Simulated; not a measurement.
Values are calculated unless marked as measured or tabulated.
Question: Species: Np20+. Configuration: [Xe] 4f14 5d5 (the NIST ground configuration). Code: a radial shooting solver on a logarithmic mesh with Libxc functionals. Model: scalar-relativistic Kohn-Sham, PBE, spin-unpolarised, spherical densities, point nucleus. Some entries of the table are withheld. Estimate them.

orbital,occ.,eigenvalue (eV),r(max) (bohr)
1s,2,-119668.5,0.007952
2s,2,(1),0.04745
2p,6,-18948.85,0.04071
3s,2,-6104.629,0.1344
3p,6,-5032.489,0.1375
3d,10,(2),(3)
4s,2,-1879.104,0.2988
4p,6,(4),0.3199
4d,10,-1182.035,0.3225
4f,14,-817.9099,(5)
5s,2,-726.8744,0.6114
5p,6,-610.7318,0.6732
5d,5,(6),0.7393

Answer: 
(1) 2s eigenvalue (eV): -22822.95
(2) 3d eigenvalue (eV): -4122.846
(3) 3d r(max) (bohr): 0.1124
(4) 4p eigenvalue (eV): -1528.113
(5) 4f r(max) (bohr): 0.2788
(6) 5d eigenvalue (eV): -486.9769

Time and hardware: the calculation behind this took 0.16 s of wall time on one thread (processor not recorded).
